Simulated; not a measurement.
The numbers below are computed, except where a source is named.
Valence configurations of Cn (all share [Rn]). Code: a radial shooting solver on a logarithmic mesh with Libxc functionals. Model: Dirac Kohn-Sham, PBEsol, spin-unpolarised, spherical densities, finite nucleus; open shells fill j = l - 1/2 first; Fermi nuclear charge, rms radius 6.07 fm (estimated from 0.836 A^(1/3) + 0.57 fm). Energies are relative to 5f14 6d10 7s2; eigenvalues in eV.

\begin{tabular}{lrrrrrr}
valence & E (eV) & e(5f5/2) & e(5f7/2) & e(6d3/2) & e(6d5/2) & e(7p1/2) \\ \hline
5f14 6d10 7s2 & 0.000 & -75.072 & -68.753 & -10.197 & -7.013 & - \\
5f13 6d10 7s2 7p1 & 70.246 & -84.738 & -78.264 & -13.681 & -10.071 & -3.765 \\
5f14 6d10 7s1 7p1 & 6.765 & -76.396 & -70.077 & -11.393 & -8.159 & -3.423 \\
5f14 6d9 7s2 7p1 & 4.845 & -78.050 & -71.728 & -12.455 & -9.113 & -3.724 \\
5f14 6d8 7s2 7p2 & 10.781 & -81.019 & -74.694 & -14.630 & -11.132 & -4.646 \\
5f14 6d6 7s2 7p4 & 34.652 & -90.125 & -83.788 & -21.739 & -17.857 & -8.274 \\
5f13.5 6d10 7s1.5 7p1 & 37.577 & -80.523 & -74.127 & -12.508 & -9.087 & -3.587 \\
5f13.5 6d8 7s2 7p2.5 & 48.641 & -86.788 & -80.384 & -17.210 & -13.481 & -5.705 \\
5f13 6d8 7s2 7p3 & 89.057 & -92.559 & -86.077 & -19.759 & -15.801 & -6.706 \\
5f14 6d10 7s1.5 7p0.5 & 3.357 & -75.751 & -69.432 & -10.814 & -7.604 & -3.081 \\
\end{tabular}

A standard periodic table (an extrapolation for this element) lists [Rn] 5f14 6d10 7s2 as the ground configuration; this level of theory agrees among the configurations tried. The energies are those of spherical spin-averaged densities, not of single terms.

Timing: 10 timed runs behind this took 0.22 to 0.24 s of wall time each (median 0.24 s), on one thread (processor not recorded).
